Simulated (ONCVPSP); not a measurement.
## revPBE ONCV dataset for Gd, scalar-relativistic all-electron reference.

gadolinium (Gd), optimised norm-conserving Vanderbilt (ONCV), made with ONCVPSP 4.0.1 (revPBE, scalar-relativistic). Core [Kr] 4d10, reference 4f7 5s2 5p6 5d1 6s2. Waves: 5s+6s: rc 2.40 bohr, ncon 5, nbas 8, qcut 5.8 1/bohr, 2 projectors; 5p: rc 2.35 bohr, ncon 4, nbas 9, qcut 4.6 1/bohr, 2 projectors, debl 2 Ha; 5d: rc 0.70 bohr, ncon 4, nbas 8, qcut 16.1 1/bohr, 2 projectors, debl 3 Ha; 4f: rc 1.50 bohr, ncon 4, nbas 9, qcut 10.4 1/bohr, 1 projector. Local part: polynomial inside 0.45 bohr (lpopt 3, dvloc0 0 Ha). Core correction: Teter function, fcfact 2.5, rcfact 1.2.

All-electron outer shells of the reference configuration (revPBE, scalar-relativistic, ld1.x):

```json
{"shell": "4d", "level (eV)": "-147.73", "outermost node (bohr)": "0.27", "outermost maximum (bohr)": "0.56"}
{"shell": "5s", "level (eV)": "-49.74", "outermost node (bohr)": "0.65", "outermost maximum (bohr)": "1.20"}
{"shell": "5p", "level (eV)": "-27.26", "outermost node (bohr)": "0.70", "outermost maximum (bohr)": "1.35"}
{"shell": "4f", "level (eV)": "-8.68", "outermost node (bohr)": "–", "outermost maximum (bohr)": "0.56"}
{"shell": "6s", "level (eV)": "-4.08", "outermost node (bohr)": "1.60", "outermost maximum (bohr)": "3.42"}
{"shell": "5d", "level (eV)": "-2.49", "outermost node (bohr)": "0.79", "outermost maximum (bohr)": "1.95"}
```

Q: Does this generation succeed?

A: No. ONCVPSP 4.0.1 stopped with "oncvpsp: lschvkbb ERROR 3 2 100": the bound-state solver with the separable projectors failed. The 5d radius of 0.70 bohr lies inside the outermost node of the all-electron wave at 0.79 bohr.

The ONCVPSP run behind this lasted 3.2 s of wall time on one thread (processor not recorded).
